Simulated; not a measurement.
Species: the berkelium ion Bk+. Configuration: [Rn] 5f9 7s1. Method: scalar-relativistic Kohn-Sham, Wu-Cohen GGA, spin-polarised, spherical densities, point nucleus; open shells are filled with parallel spins first (spin-orbit coupling, left out, can overturn this in heavy ions); computed with a radial shooting solver on a logarithmic mesh with Libxc functionals.

Normalised radial functions P(r) = r R(r), r in bohr:

```
   r/bohr * 5f up, o 7s up, + 7s down (the largest magnitude, 0.935, reaches the edge; | marks zero, & curves that meet)
0.0007114                             *&
0.0009719                             *&
 0.001338                             *&
 0.001843                             *&
 0.002538                             *&
 0.003468                             *&
 0.004775                             *&
 0.006576                             *&
 0.009056                             *&
  0.01237                             &
  0.01704                            &*
  0.02346                           o+*
  0.03231                           & *
  0.04415                            &|*
  0.06079                             & *
  0.08372                             | & *
   0.1153                             | &     *
   0.1575                            &|           *
   0.2169                         &   |             *
   0.2987                           & |         *
   0.4114                           * |   &
    0.562            *                |   &
   0.7739  *                      o+  |
    1.066  *                 &        |
    1.468         *                &  |
    2.005                 *           |        &
    2.761                       *     |                &
    3.803                           * |               &
    5.237                            *|        &
    7.154                             *  &
    9.853                             *&
```

5f up: eigenvalue -11.183 eV, 1 radial node at r = 0.392 bohr, <r> = 1.23 bohr, 90 % of the charge inside 1.99 bohr. 7s up: eigenvalue -9.737 eV, 6 radial nodes at r = 0.0139, 0.0579, 0.149, 0.325, 0.684, 1.58 bohr, <r> = 3.55 bohr, 90 % of the charge inside 5.13 bohr. 7s down (empty): eigenvalue -8.349 eV, 6 radial nodes at r = 0.0139, 0.0579, 0.149, 0.325, 0.683, 1.59 bohr, <r> = 3.62 bohr, 90 % of the charge inside 5.25 bohr.

Cost: the calculation behind this needed 0.56 s of wall time on one thread of Arm Neoverse N1. The host was shared with other jobs.
